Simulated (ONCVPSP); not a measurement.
Ac: ONCV pseudisation with Wu-Cohen, scalar-relativistic reference atom.

The input file (ONCVPSP 4.0.1):

```
# ATOM AND REFERENCE CONFIGURATION
# atsym  z   nc   nv     iexc    psfile
  Ac 89.00   13    4  -118130      upf
#
#   n    l    f
    1    0    2.00
    2    0    2.00
    2    1    6.00
    3    0    2.00
    3    1    6.00
    3    2   10.00
    4    0    2.00
    4    1    6.00
    4    2   10.00
    4    3   14.00
    5    0    2.00
    5    1    6.00
    5    2   10.00
    6    0    2.00
    6    1    6.00
    6    2    1.00
    7    0    2.00
#
# PSEUDOPOTENTIAL AND OPTIMIZATION
# lmax
    3
#
#   l,   rc,      ep,       ncon, nbas, qcut
    0    2.55    0.00    3    6    3.70
    1    1.90    0.00    5    9    4.50
    2    3.10    0.00    4    8    2.60
    3    3.35    0.27    4    8    3.40
#
# LOCAL POTENTIAL
# lloc, lpopt,  rc(5),   dvloc0
    4    5    1.50    2.00
#
# VANDERBILT-KLEINMAN-BYLANDER PROJECTORs
# l, nproj, debl
    0    2    1.60
    1    3    1.50
    2    3    0.90
    3    2    1.20
#
# MODEL CORE CHARGE
# icmod, fcfact, rcfact
    3    5.00    1.05
#
# LOG DERIVATIVE ANALYSIS
# epsh1, epsh2, depsh
   -3.00    5.00    0.02
#
# OUTPUT GRID
# rlmax, drl
    6.00    0.01
#
# TEST CONFIGURATIONS
# ncnf
    4
# nvcnf
#   n    l    f
    4
    6    0    2.00
    6    1    6.00
    6    2    1.00
    7    0    1.00
#
    4
    6    0    2.00
    6    1    6.00
    6    2    1.00
    7    0    0.00
#
    4
    6    0    2.00
    6    1    6.00
    6    2    0.00
    7    0    0.00
#
    4
    6    0    2.00
    6    1    6.00
    6    2    0.00
    7    0    2.00
#
```

Command:

```bash
oncvpsp.x < Ac.dat > Ac.out
```

Resulting log (shortened: citation, most of the input echo, consistency checks and plot data are left out):

```
ONCVPSP  (Optimized Norm-Conservinng Vanderbilt PSeudopotential)
scalar-relativistic version 4.0.1

#   n    l    f        energy (Ha)
    1    0    2.00    -3.9364521E+03
    2    0    2.00    -7.2668177E+02
    2    1    6.00    -6.0998770E+02
    3    0    2.00    -1.8120460E+02
    3    1    6.00    -1.4854140E+02
    3    2   10.00    -1.1881458E+02
    4    0    2.00    -4.5017088E+01
    4    1    6.00    -3.4338629E+01
    4    2   10.00    -2.3121486E+01
    4    3   14.00    -1.1053081E+01
    5    0    2.00    -9.6563245E+00
    5    1    6.00    -6.4337507E+00
    5    2   10.00    -2.9426325E+00
    6    0    2.00    -1.4926825E+00
    6    1    6.00    -7.3924121E-01
    6    2    1.00    -8.3343934E-02
    7    0    2.00    -1.4625699E-01

Reference configufation results
  iterations    24
  all-electron total energy (Ha)   -2.57023272D+04

Begin loop to  construct optimized pseudo wave functions
and semi-local pseudopoentials for all angular momenta

Calculating optimized projector #   1

 for l=   0

    Fraction of norm inside rc  0.954491
    Optimizing pswf for qcut=   3.70 a_B^-1,  ecut=   6.85 Ha
    Residual kinetic energy error=  9.51D-05 Ha

    Energy error per electron        Cutoff
         Ha          eV             Ha
         0.01000     0.27211        1.95
         0.00100     0.02721        5.11
         0.00010     0.00272        7.46
         0.00001     0.00027       21.81

Calculating optimized projector #   2

 for l=   0

    Fraction of norm inside rc  0.080066
    Optimizing pswf for qcut=   3.70 a_B^-1,  ecut=   6.85 Ha
    Residual kinetic energy error=  1.61D-04 Ha

    Energy error per electron        Cutoff
         Ha          eV             Ha
         0.01000     0.27211        1.79
         0.00100     0.02721        5.24
         0.00010     0.00272        7.71
         0.00001     0.00027       18.75

   Wellstate for l =  1  n =  7
     eigenvalue =   0.7608
     asymptotic potential =   1.2608
     half-point radius =  3.2970

   Wellstate for l =  1  n =  8
     eigenvalue =   2.2608
     asymptotic potential =   2.7608
     half-point radius =  3.6376

Calculating optimized projector #   1

 for l=   1

    Fraction of norm inside rc  0.495545
    Optimizing pswf for qcut=   4.50 a_B^-1,  ecut=  10.12 Ha
    Residual kinetic energy error=  2.26D-03 Ha

    Energy error per electron        Cutoff
         Ha          eV             Ha
         0.01000     0.27211        8.01
         0.00100     0.02721       12.34
         0.00010     0.00272       47.02
         0.00001     0.00027       64.54

Calculating optimized projector #   2

 for l=   1

    Fraction of norm inside rc  0.173925
    Optimizing pswf for qcut=   4.50 a_B^-1,  ecut=  10.12 Ha
    Residual kinetic energy error=  4.17D-03 Ha

    Energy error per electron        Cutoff
         Ha          eV             Ha
         0.01000     0.27211        8.50
         0.00100     0.02721       44.11
         0.00010     0.00272       87.21
         0.00001     0.00027       97.56

Calculating optimized projector #   3

 for l=   1

    Fraction of norm inside rc  0.097066
    Optimizing pswf for qcut=   4.50 a_B^-1,  ecut=  10.12 Ha
    Residual kinetic energy error=  7.36D-03 Ha

    Energy error per electron        Cutoff
         Ha          eV             Ha
         0.01000     0.27211        9.67
         0.00100     0.02721       30.18
         0.00010     0.00272      109.45
         0.00001     0.00027      121.94

   Wellstate for l =  2  n =  8
     eigenvalue =   0.8167
     asymptotic potential =   1.3167
     half-point radius =  7.2229

   Wellstate for l =  2  n =  8
     eigenvalue =   1.7167
     asymptotic potential =   2.2167
     half-point radius =  4.9208

Calculating optimized projector #   1

 for l=   2

    Fraction of norm inside rc  0.457556
    Optimizing pswf for qcut=   2.59 a_B^-1,  ecut=   3.36 Ha
    Residual kinetic energy error=  1.86D-03 Ha

    Energy error per electron        Cutoff
         Ha          eV             Ha
         0.01000     0.27211        2.53
         0.00100     0.02721        3.88
         0.00010     0.00272       12.25
         0.00001     0.00027       22.68

Calculating optimized projector #   2

 for l=   2

    Fraction of norm inside rc  0.138679
    Optimizing pswf for qcut=   2.59 a_B^-1,  ecut=   3.36 Ha
    Residual kinetic energy error=  6.72D-03 Ha

    Energy error per electron        Cutoff
         Ha          eV             Ha
         0.01000     0.27211        3.15
         0.00100     0.02721        4.30
         0.00010     0.00272        8.26
         0.00001     0.00027       21.10

Calculating optimized projector #   3

 for l=   2

    Fraction of norm inside rc  0.260389
    Optimizing pswf for qcut=   2.59 a_B^-1,  ecut=   3.36 Ha
    Residual kinetic energy error=  9.62D-02 Ha

    Energy error per electron        Cutoff
         Ha          eV             Ha
         0.01000     0.27211        3.98
         0.00100     0.02721        5.26
         0.00010     0.00272       12.66
         0.00001     0.00027       22.85

WARNING wellstate: localized bound state found for n= 5 l= 3
WARNING this state with energy  0.00121454
WARNING will be used for the first projector

   Wellstate for l =  3  n =  7
     eigenvalue =   1.2012
     asymptotic potential =   1.7012
     half-point radius =  5.3777

Calculating optimized projector #   1

 for l=   3

    Fraction of norm inside rc  0.845075
    Optimizing pswf for qcut=   3.39 a_B^-1,  ecut=   5.76 Ha
    Residual kinetic energy error=  2.48D-02 Ha

    Energy error per electron        Cutoff
         Ha          eV             Ha
         0.01000     0.27211        9.03
         0.00100     0.02721       22.77
         0.00010     0.00272       61.29

Calculating optimized projector #   2

 for l=   3

    Fraction of norm inside rc  0.405558
    Optimizing pswf for qcut=   3.39 a_B^-1,  ecut=   5.76 Ha
    Residual kinetic energy error=  2.85D-01 Ha

    Energy error per electron        Cutoff
         Ha          eV             Ha
         0.01000     0.27211       25.41
         0.00100     0.02721       30.57
         0.00010     0.00272       37.80
         0.00001     0.00027       54.43

Construct Vanderbilt / Kleinmman-Bylander projectors

B matrix Hermiticity error, ll=   0
   1   2    1.1273E-04

  Orthonormal projector coefficients  6.7603E+00  1.0102E+00

B matrix Hermiticity error, ll=   1
   1   2    1.9642E-04
   1   3   -3.4563E-04
   2   3    1.3515E-04

  Orthonormal projector coefficients -5.4626E+01  7.3938E+00  1.3346E+00

B matrix Hermiticity error, ll=   2
   1   2   -4.0614E-05
   1   3   -9.2702E-05
   2   3   -5.2332E-05

  Orthonormal projector coefficients  4.1929E+00  9.6696E-01  5.1832E-01

B matrix Hermiticity error, ll=   3
   1   2   -1.0985E-04

  Orthonormal projector coefficients -3.9734E+00 -2.1039E+00

Model core correction analysis
  based on d2Exc/dn_idn_j

d2excae - all-electron derivatives

   -2.257817D-02   -1.829612D-02   -4.858933D-03   -1.589503D-03
   -1.829608D-02   -1.990570D-02   -9.385255D-03   -3.369949D-03
   -4.859019D-03   -9.385051D-03   -1.632693D-02   -1.625467D-02
   -1.589677D-03   -3.369971D-03   -1.624746D-02   -2.222720D-02

d2excps - pseudofunction derivatives with no core correction

   -4.153950D-02   -2.275801D-02   -5.726771D-03   -3.690255D-03
   -2.275857D-02   -2.387259D-02   -1.022170D-02   -3.716401D-03
   -5.726963D-03   -1.022157D-02   -1.647668D-02   -1.629543D-02
   -3.692118D-03   -3.716448D-03   -1.628819D-02   -2.242378D-02

rms 2nd derivative error    5.166806E-03

rmatch, rhocmatch    1.4066    2.4392

Teter function model core charge with specified parameters

d2excps - pseudofunction derivatives with core correction

   -2.737120D-02   -1.986744D-02   -5.412133D-03   -2.198654D-03
   -1.986732D-02   -2.292331D-02   -1.013575D-02   -3.444323D-03
   -5.412268D-03   -1.013564D-02   -1.647815D-02   -1.626462D-02
   -2.198891D-03   -3.444347D-03   -1.625738D-02   -2.226414D-02

rms 2nd derivative error    1.571888E-03

Pseudoatom total energy  -29.846502

Diagnostic tests using Vanderbilt-Kleinman-Bylander pseudopotentials
  1 or more projectors used as specified by nproj input data

   l    rcore       rmatch      e in        delta e   norm test  slope test

   0   2.5584799   2.6361609  -1.4926825   0.0000180   1.0001334   1.0001369
   0   2.5584799   2.6361609  -0.1462570   0.0000032   1.0000256   0.9999945

   1   1.9084507   1.9663954  -0.7392412  -0.0000042   1.0000848   1.0001077
   1   1.9084507   1.9663954   0.7607588   0.0000010   1.0002894   1.0002894
   1   1.9084507   1.9663954   2.2607588   0.0000169   1.0003874   1.0003874

   2   3.1168462   3.2114804  -0.0833439   0.0000003   1.0000287   1.0000324
   2   3.1168462   3.2114804   0.8166561   0.0000031   1.0001422   1.0001422
   2   3.1168462   3.2114804   1.7166561   0.0000202   1.0001654   1.0001654

   3   3.3689077   3.4711951   0.0012145  -0.0000001   1.0001485   1.0001485
   3   3.3689077   3.4711951   1.2012145   0.0000031   1.0001312   1.0001312

 Testing for bound ghosts
   n   l    E NL Schr. Eq   E Basis Diag.   E Cutoff

   1   0       -1.492665       -1.492663     19.72
       0                       -0.360809     19.72  WARNING - GHOST(-)
   2   0       -0.146254       -0.133045     19.72

       1                       -5.163184    137.02  WARNING - GHOST(-)
   2   1       -0.739245       -0.738719    137.02

   3   2       -0.083344       -0.081678     45.55

 Testing for highly-localized positive-energy ghosts
       l    <radius>/rc     E Basis Diag.   E Cutoff

       1        0.836647       13.159416    137.02  WARNING - GHOST(+)

       1        0.418245       32.437672    137.02  WARNING - GHOST(+)

       1        0.817889       51.155653    137.02  WARNING - GHOST(+)

       2        0.993444        5.009298     45.55  WARNING - GHOST(+)

Test configuration 0

   n   l     f        eae           eps        diff
   1   0  2.0000-3936.45207256
   2   0  2.0000 -726.68177129
   2   1  6.0000 -609.98769962
   3   0  2.0000 -181.20460303
   3   1  6.0000 -148.54140282
   3   2 10.0000 -118.81457692
   4   0  2.0000  -45.01708757
   4   1  6.0000  -34.33862892
   4   2 10.0000  -23.12148584
   4   3 14.0000  -11.05308077
   5   0  2.0000   -9.65632450
   5   1  6.0000   -6.43375069
   5   2 10.0000   -2.94263254
   6   0  2.0000   -1.49268251   -1.49266451    1.80D-05
   6   1  6.0000   -0.73924121   -0.73924536   -4.16D-06
   6   2  1.0000   -0.08334393   -0.08334364    2.94D-07
   7   0  2.0000   -0.14625699   -0.14625374    3.25D-06

    Total energies and differences
      AE_ref= -2.57023272D+04  AE_tst= -2.57023272D+04  dif=  0.00D+00
      PS_ref= -2.98465020D+01  PS_tst= -2.98465020D+01  dif= -4.26D-14
      PSP excitation error=  4.26D-14

Test configuration 1

   n   l     f        eae           eps        diff
   1   0  2.0000-3936.66781613
   2   0  2.0000 -726.89694465
   2   1  6.0000 -610.20287086
   3   0  2.0000 -181.41979799
   3   1  6.0000 -148.75659638
   3   2 10.0000 -119.02973847
   4   0  2.0000  -45.23225719
   4   1  6.0000  -34.55378129
   4   2 10.0000  -23.33661524
   4   3 14.0000  -11.26820831
   5   0  2.0000   -9.87118734
   5   1  6.0000   -6.64848835
   5   2 10.0000   -3.15704949
   6   0  2.0000   -1.70615862   -1.70793734   -1.78D-03
   6   1  6.0000   -0.95162428   -0.95185974   -2.35D-04
   6   2  1.0000   -0.27451488   -0.27443049    8.44D-05
   7   0  1.0000   -0.31927547   -0.31945822   -1.83D-04

    Total energies and differences
      AE_ref= -2.57023272D+04  AE_tst= -2.57020958D+04  dif=  2.31D-01
      PS_ref= -2.98465020D+01  PS_tst= -2.96149895D+01  dif=  2.32D-01
      PSP excitation error= -1.42D-04

Test configuration 2

   n   l     f        eae           eps        diff
   1   0  2.0000-3936.91907794
   2   0  2.0000 -727.14746579
   2   1  6.0000 -610.45338038
   3   0  2.0000 -181.67030166
   3   1  6.0000 -149.00709457
   3   2 10.0000 -119.28020661
   4   0  2.0000  -45.48264900
   4   1  6.0000  -34.80413683
   4   2 10.0000  -23.58693214
   4   3 14.0000  -11.51851802
   5   0  2.0000  -10.12092523
   5   1  6.0000   -6.89797135
   5   2 10.0000   -3.40595712
   6   0  2.0000   -1.95298170   -1.95712189   -4.14D-03
   6   1  6.0000   -1.19506770   -1.19562668   -5.59D-04
   6   2  1.0000   -0.48928532   -0.48907396    2.11D-04

    Total energies and differences
      AE_ref= -2.57023272D+04  AE_tst= -2.57016847D+04  dif=  6.42D-01
      PS_ref= -2.98465020D+01  PS_tst= -2.92034270D+01  dif=  6.43D-01
      PSP excitation error= -5.77D-04

Test configuration 3

psatom: WARNING lschvkbb convergence error n,l,iter=   3   2   4
ea(ii),et,emin,emax -9.008296E-02 -9.909125E-02 -9.909125E-02 -9.909125E-02
run_config: WARNING for fully non-local PS atom, stg. 1
 WARNING no output for configuration 4

Test configuration 4

   n   l     f        eae           eps        diff
   1   0  2.0000-3936.71609407
   2   0  2.0000 -726.94744020
   2   1  6.0000 -610.25332958
   3   0  2.0000 -181.46990696
   3   1  6.0000 -148.80668997
   3   2 10.0000 -119.08002652
   4   0  2.0000  -45.28198173
   4   1  6.0000  -34.60349030
   4   2 10.0000  -23.38636026
   4   3 14.0000  -11.31792877
   5   0  2.0000   -9.92053302
   5   1  6.0000   -6.69774839
   5   2 10.0000   -3.20646909
   6   0  2.0000   -1.75381514   -1.75160491    2.21D-03
   6   1  6.0000   -0.99412490   -0.99381275    3.12D-04
   7   0  2.0000   -0.34275034   -0.34261868    1.32D-04

    Total energies and differences
      AE_ref= -2.57023272D+04  AE_tst= -2.57021377D+04  dif=  1.89D-01
      PS_ref= -2.98465020D+01  PS_tst= -2.96569978D+01  dif=  1.90D-01
      PSP excitation error= -2.13D-05
```

Note: ghosts flagged at negative energy: s at -9.8 eV, p at -140.5 eV; GHOST(+) flagged for d at 136.3 eV, p at 358.1 eV. A true bound ghost makes a file unfit for plane-wave use.

The run took about 9.7 s on one core of a shared server CPU.
